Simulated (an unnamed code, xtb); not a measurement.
**Relative energy of two structures of AlBeH2I**

We compare a, a singlet given by its coordinates, with b, a singlet given by its coordinates. Both are isolated molecules in the gas phase, relaxed with B3LYP-D3(BJ)/6-311G**.

a (Å):

```yaml
atoms:
  - { symbol: Al, position_ang: [-0.8299, -1.9043, -0.4985] }
  - { symbol: Be, position_ang: [-0.1930, 0.4461, -0.0773] }
  - { symbol: I, position_ang: [0.3801, 2.5606, 0.3027] }
  - { symbol: H, position_ang: [-1.4867, -0.1705, -0.1300] }
  - { symbol: H, position_ang: [0.6220, -0.7039, -0.3417] }
```

Close contacts (Å): Al1–Be2 2.47, Be2–I3 2.22, Al1–H4 1.89, Al1–H5 1.89, Be2–H4 1.43, Be2–H5 1.43.

b (Å):

| atom | x (Å) | y (Å) | z (Å) |
| --- | --- | --- | --- |
| Al | 0.8376 | 0.3027 | 1.5956 |
| Be | -0.9855 | -0.4261 | -0.4354 |
| I | 1.2877 | -0.7360 | -1.0505 |
| H | -0.8797 | 0.0864 | 0.8971 |
| H | -2.0854 | -0.6665 | -1.1462 |

Close contacts (Å): Al1–I3 2.88, Be2–I3 2.38, Al1–H4 1.87, Be2–H4 1.43, Be2–H5 1.33.

Which of the two would you expect CCSD(T)/def2-TZVPP electronic energies to favour?

Too close to call at this level: CCSD(T)/def2-TZVPP gives E(b) − E(a) = +0.13 kcal/mol.

How the difference moves with the method:

```json
{"level": "B3LYP-D3(BJ)/6-311G**", "geometry": "B3LYP-D3(BJ)/6-311G**", "E(b) − E(a) (kcal/mol)": "+0.37", "departure from the last row (kcal/mol)": "+0.24", "job, with rough time for the two": "optimisation, 74 s"}
{"level": "HF/def2-TZVPP", "geometry": "B3LYP-D3(BJ)/6-311G**", "E(b) − E(a) (kcal/mol)": "+1.71", "departure from the last row (kcal/mol)": "+1.58", "job, with rough time for the two": "part of the CCSD(T) run"}
{"level": "MP2/def2-TZVPP", "geometry": "B3LYP-D3(BJ)/6-311G**", "E(b) − E(a) (kcal/mol)": "−0.63", "departure from the last row (kcal/mol)": "−0.76", "job, with rough time for the two": "part of the CCSD(T) run"}
{"level": "CCSD(T)/def2-TZVPP", "geometry": "B3LYP-D3(BJ)/6-311G**", "E(b) − E(a) (kcal/mol)": "+0.13", "departure from the last row (kcal/mol)": "", "job, with rough time for the two": "single point, 28 s"}
```

The largest departure from CCSD(T)/def2-TZVPP is that of HF/def2-TZVPP, 1.58 kcal/mol. Levels run at GFN2-xTB geometries aren't shown.

With harmonic frequencies from B3LYP-D3(BJ)/6-311G** (ideal gas, rigid rotor, one conformer each, 298.15 K, 1 atm): the zero-point term adds −0.27 kcal/mol; ΔH is −0.20 and ΔG −0.44 kcal/mol.

The correlated steps freeze 9 core orbitals; the filled d shell of I is correlated; the last core shell of Be is correlated, in a basis made for valence electrons. Atoms past krypton carry core potentials in the def2 sets, other sets are all-electron and non-relativistic, and no spin–orbit term is included. Run with the unnamed code; the last row on 2 threads of Intel(R) Xeon(R) Processor @ 2.70GHz on a shared host.

Hardware: 12 timed runs behind this (inputs of 5 atoms), on 2 threads of Intel Xeon at 2.7 GHz. The machines were shared, and the unnamed code was a development build.
